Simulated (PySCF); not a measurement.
Vertical excitations of a molecule C2H6F2OSi from PySCF 2.14.0 with TDDFT-B3LYP/def2-SVPD, as energy in eV (oscillator strength): 8.02 (0.002), 8.31 (0.020), 8.40 (0.013), 8.53 (0.000), 8.64 (0.009), 8.68 (0.001), 8.70 (0.017), 8.78 (0.245), 8.82 (0.001), 8.88 (0.033). Lowest triplet (TDA): 7.70 eV. Coordinates come from a B3LYP-D3(BJ)/def2-SVP optimisation. One conformer was computed; it need not be the lowest.

### Question
Pick the molecule that these values belong to.
A) CO[SiH2]C(F)F
B) COC(F)(F)[SiH3]
C) OC[SiH2]C(F)F
D) O[C@H]([SiH3])C(F)F

### Answer
B, COC(F)(F)[SiH3]
